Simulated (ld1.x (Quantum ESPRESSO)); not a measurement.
Logarithmic derivatives: lawrencium, ultrasoft

| Quantity | Value |
| --- | --- |
| Element | Lr (Z = 103) |
| Generator | ld1.x (Quantum ESPRESSO) 7.5 |
| Type | ultrasoft |
| Functional | PBEsol |
| Relativity | scalar-relativistic |
| Frozen core | [Xe] 4f14 5d10 6s2 |
| Valence charge | 23 |
| Reference configuration | 5f14 6p6 6d0 7s1.5 7p1.5 |
| Partial waves | 7s (bound): rcut 1.95, rcutus 2.65 bohr; 7s channel at 0.4 Ry: rcut 1.95, rcutus 2.65 bohr; 6p (bound): rcut 2.15, rcutus 2.75 bohr; 7p (bound): rcut 2.15, rcutus 2.75 bohr; 6d (bound, empty): rcut 3.10, rcutus 3.85 bohr; 6d channel at 2.55 Ry: rcut 3.10, rcutus 3.85 bohr; 5f (bound): rcut 0.70, rcutus 0.90 bohr; 5f channel at -0.65 Ry: rcut 0.70, rcutus 0.90 bohr |
| Local potential | all-electron potential smoothed inside 1.95 bohr (lloc = -1) |
| Core correction | Bessel-smoothed model core inside 0.65 bohr |
| Augmentation charge | built from norm-conserving waves at rcut, not smoothed further |

The phase is arctan(r·u′/u) with u = r·R(r), unwrapped; energies in Ry, scanned from -4 to 5 Ry. A pole is an energy at which the radial function vanishes at the test radius. The pseudo phase is shifted by a multiple of π to meet the all-electron one at the reference energy, and phase errors are pseudo minus all-electron; the curves can meet again beyond the range given. Levels narrower than the energy grid can be missing from the lists of poles.

For each channel, where are the poles, and over which energies does the pseudopotential scatter like the atom?

| channel | radius (bohr) | reference energy (Ry) | poles, all-electron | poles, pseudo | unbroken range about the reference energy with phases within 0.05 rad | phase error 1 Ry above the reference energy (rad) |
| --- | --- | --- | --- | --- | --- | --- |
| s | 4.20 | -0.53 | -0.17, 2.97 | -0.22, 2.62, 4.15 | not even at the reference energy | -0.022 |
| p | 4.20 | -0.17 | -2.45, 0.77, 4.33 | -2.51, 0.88, 2.82 | not even at the reference energy | +0.032 |
| d | 4.20 | -0.27 | -0.11, 2.26 | -0.14, 4.08 | not even at the reference energy | +0.482 |
| f | 4.20 | -1.12 | -1.13, 1.59, 4.53 | -1.19, 1.55, 4.48 | not even at the reference energy | -0.010 |

A Bessel basis up to 400 Ry misses an occupied level by 0.07 Ry, so cutoffs and ghosts were not judged. Its overlap operator is not positive definite in a basis up to 400 Ry (lowest eigenvalue p -0.32), so the file is unfit for use: the generalised eigenproblem breaks down once the basis is large enough, and its test numbers describe a broken file. The potential misses its own reference levels by up to 0.9 eV.

Phases in the d channel:

```
E (Ry)  all-electron  pseudo
 -4.00         1.449   1.449
 -3.76         1.445   1.446
 -3.52         1.441   1.441
 -3.28         1.436   1.436
 -3.04         1.431   1.431
 -2.80         1.424   1.425
 -2.56         1.417   1.418
 -2.32         1.409   1.409
 -2.08         1.399   1.400
 -1.84         1.386   1.388
 -1.60         1.371   1.373
 -1.36         1.350   1.353
 -1.12         1.321   1.325
 -0.88         1.274   1.276
 -0.64         1.170   1.160
 -0.40         0.608   0.146
 -0.16        -1.484  -1.551
  0.08        -1.730  -1.713
  0.32        -1.872  -1.799
  0.56        -2.090  -1.886
  0.80        -2.718  -2.010
  1.04        -3.922  -2.241
  1.28        -4.372  -2.773
  1.52        -4.533  -3.642
  1.76        -4.616  -4.149
  2.00        -4.669  -4.366
  2.24        -4.710  -4.477
  2.48        -4.744  -4.544
  2.72        -4.778  -4.590
  2.96        -4.815  -4.623
  3.20        -4.863  -4.649
  3.44        -4.936  -4.669
  3.68        -5.080  -4.687
  3.92        -5.523  -4.703
  4.16        -6.882  -4.717
  4.40        -7.462  -4.731
  4.64        -7.630  -4.744
  4.88        -7.707  -4.758
```

The run behind this took 3.3 s on one thread (processor not recorded).
